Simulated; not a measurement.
Reactions of `FC([SiH3])(Cl)Cl`.

Gas-phase electronic energies from the program, PBE0-D4/def2-TZVP geometries. CCSD(T)/CBS is the MP2 limit (def2-TZVPP, def2-QZVPP) plus CCSD(T) − MP2 in def2-TZVPP, frozen cores. This one scheme is used for every species. def2 core potentials past Kr. For Te outer-core shells are correlated without core-valence functions, which leaves a few kJ/mol of doubt a bond. One conformer a species, not always the lowest.

```
                                                                         reaction  HF/CBS(def2) (kJ/mol)  CCSD(T)/CBS(def2) (kJ/mol)
                                   `FC([SiH3])(Cl)Cl` + H₂ → `FC([SiH3])Cl` + HCl                   -115                         -82
                                       `FC([SiH3])(Cl)Cl` → `FC(Cl)Cl` + `[SiH2]`                    190                         220
                      `FC([SiH3])(Cl)Cl` + `OC(S)S` → `OC(S)S[SiH3]` + `FC(Cl)Cl`                    -84                         -75
                      `FC([SiH3])(Cl)Cl` + `NC(N)O` → `NC(O)N[SiH3]` + `FC(Cl)Cl`                    -81                         -62
            `FC([SiH3])(Cl)Cl` + `OB1N[SiH2]1` → `[SiH3]OB1N[SiH2]1` + `FC(Cl)Cl`                   -144                        -113
        `FC([SiH3])(Cl)Cl` + `C=C(Cl)[TeH]` → `C=C([SiH3])[TeH]` + `FC(Cl)(Cl)Cl`                      3                           0
                                  `FC([SiH3])(Cl)Cl` + H₂ → `[SiH3]C(Cl)Cl` + H–F                   -117                        -109
                                       `FC([SiH3])(Cl)Cl` → `Cl[C]Cl` + `F[SiH3]`                     70                         113
                                 `FC([SiH3])(Cl)Cl` + HCl → `FC(Cl)(Cl)Cl` + SiH₄                     70                          70
`FC([SiH3])(Cl)Cl` + `C[SiH]([AlH2])Cl` → `C[SiH]([AlH2])[SiH3]` + `FC(Cl)(Cl)Cl`                    184                         159
```

Largest T1 diagnostic: 0.020, for `Cl[C]Cl`.

Wall-clock times of runs on species here (2 to 13 atoms): CCSD(T)/def2-QZVPP single point (7 runs), 0.15 to 13 s each on 2 threads; MP2/def2-QZVPP single point (15 runs), 7.5 to 32 s each on 2 to 4 threads; PBE0-D4/def2-TZVP relaxation (22 runs), 0.15 to 46 s each on 2 to 4 threads; PBE0-D4/def2-TZVP vibrational analysis (20 runs), 0.15 s to 3.5 min each on 2 to 4 threads. They ran on various AMD EPYC, Arm Neoverse and Intel Xeon processors (where recorded). Some hosts were shared, so the times are rough. The program was a development build.
